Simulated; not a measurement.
Program: an electronic-structure code. Geometries: PBE0-D4/def2-TZVP. ΔE: electronic, gas phase. CBS: MP2 limit from def2 TZ/QZ plus the TZ coupled-cluster correction, frozen cores. This one scheme is used for every species. DFT in def2-TZVPP. B3LYP here is the variant with VWN-RPA as its local correlation; programs differ in this. One conformer a species, not always the lowest.

Reaction (ligand exchange at the Si–N bond): `CN([SiH2]F)[SiH2]Cl` + `O[Si](O)(O)O` → `O[Si](O)(O)O[SiH2]F` + `CN[SiH2]Cl`

CCSD(T)/CBS gives -12.8 kcal/mol.

Task: Another level gave -13.4 kcal/mol. Which?
A. r2SCAN-D4/def2-TZVPP
B. MP2/def2-TZVPP
C. B3LYP/def2-TZVPP
D. HF/def2-TZVPP

Result: A. r2SCAN-D4 -13.4, MP2/def2-TZVPP -12.2, B3LYP -15.3, HF/def2-TZVPP -18.4 kcal/mol.

Largest T1 diagnostic among the species: 0.012.

The D4 term adds +1.3 kcal/mol with B3LYP and +0.7 kcal/mol with PBE0; it sums over pairs of atoms, weighted by their polarisabilities, and B3LYP, whose exchange is more repulsive, gets the larger term. In def2-TZVPP, CCSD(T) changes the Hartree–Fock value by +5.7 kcal/mol (the triples alone add +0.9 kcal/mol) and MP2 changes it by +6.2 kcal/mol.

CCSD(T)/CBS has its own doubt, a few kJ/mol and more with outer-core shells, so smaller differences from it don't rank the levels.

Wall-clock times of runs on species here (9 to 13 atoms): PBE0-D4/def2-TZVPP single point (4 runs), 3.6 to 20 s each on 2 threads, plus one NVIDIA H100 GPU for 2 of the runs; PBE0-D4/def2-TZVP vibrational analysis (2 runs), 2.5 to 4.1 min each on 2 threads. The processor was AMD EPYC 7R13 (where recorded). Some hosts and some GPUs were shared, so the times are rough. The program was a development build.
